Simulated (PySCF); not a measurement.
**Pu⁵⁵⁺: ionisation energy**

Pu⁵⁵⁺ [Kr] 4d3 [4d3/2^3, M_J = 3/2] → Pu⁵⁶⁺ [Kr] 4d2 [4d3/2^2, M_J = 2], as a difference of total energies. Calculation: PySCF 2.14, in an even-tempered Gaussian basis (16 s from 8.9 bohr⁻², ratio 2.8; 14 p from 12 bohr⁻², ratio 2.8; 9 d from 12 bohr⁻², ratio 2.8; 3 f from 43 bohr⁻², ratio 3); the two-component X2C-1e Hamiltonian. Correlated levels: [Ar] 3d10 frozen; the 90 highest virtual spinors dropped. "Screened" scales the spin-orbit matrix elements by Boettger's factors to mimic the two-electron term; Breit and QED terms are absent.

| method | ionisation energy (eV) |
| --- | --- |
| GHF (spin-free) | 3335.6 |
| GMP2 (spin-free) | 3335.4 |
| GHF (screened spin-orbit) | 3367.7 |
| GMP2 (screened spin-orbit) | 3368.1 |

Breit and QED terms and the two-electron picture change are absent.

The spin-free rows relax to the high-spin LS determinant and lack the spin-orbit shift.

The labels give the starting determinants; with spin-orbit coupling the two ends relaxed to ⟨J²⟩ = 3.75, ⟨L²⟩ = 7.64, ⟨S²⟩ = 2.23 and ⟨J²⟩ = 6.00, ⟨L²⟩ = 10.22, ⟨S²⟩ = 1.71.

For comparison: 3366 ± 5 eV (theoretical estimate listed by NIST; NIST Atomic Spectra Database, ionization energies).
